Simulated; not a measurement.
Results of a calculation; reference values are marked as such.
Dy13+, configuration [Kr] 4d9 4f6 5s2 (not the ground configuration). Code: a radial shooting solver on a logarithmic mesh with Libxc functionals. Model: scalar-relativistic Kohn-Sham, PBE, spin-polarised, spherical densities, finite nucleus; open shells are filled with parallel spins first (spin-orbit coupling, left out, can overturn this in heavy ions); Fermi nuclear charge, rms radius 5.2218 fm.

Normalised radial functions P(r) = r R(r), r in bohr:

r          4p down    4d up   4f up
0.0008699   0.0024   0.0000  0.0000
0.001298    0.0046   0.0000  0.0000
0.001936    0.0092   0.0001  0.0000
0.002888    0.0180   0.0002  0.0000
0.004309    0.0354   0.0006  0.0000
0.006428    0.0683   0.0017  0.0000
0.009589    0.1285   0.0051  0.0000
0.01431     0.2303   0.0146  0.0002
0.02134     0.3810   0.0404  0.0007
0.03184     0.5511   0.1043  0.0030
0.0475      0.6244   0.2437  0.0118
0.07085     0.3885   0.4888  0.0414
0.1057     -0.2636   0.7738  0.1280
0.1577     -0.8833   0.8097  0.3339
0.2352     -0.5117   0.2034  0.7003
0.3509      0.8646  -0.8904  1.1193
0.5236      1.5752  -1.4688  1.2869
0.781       0.9170  -1.0035  0.9993
1.165       0.2002  -0.3037  0.4714
1.738       0.0124  -0.0316  0.1055
2.593       0.0001  -0.0007  0.0073

4p down: eigenvalue -550.25 eV, 2 radial nodes at r = 0.0919, 0.277 bohr, <r> = 0.551 bohr, 90 % of the charge inside 0.797 bohr. 4d up: eigenvalue -417.35 eV, 1 radial node at r = 0.255 bohr, <r> = 0.583 bohr, 90 % of the charge inside 0.866 bohr. 4f up: eigenvalue -259.59 eV, 0 radial nodes, <r> = 0.633 bohr, 90 % of the charge inside 0.996 bohr.

Cost: the run behind this needed 0.31 s of wall time on one thread (processor not recorded).
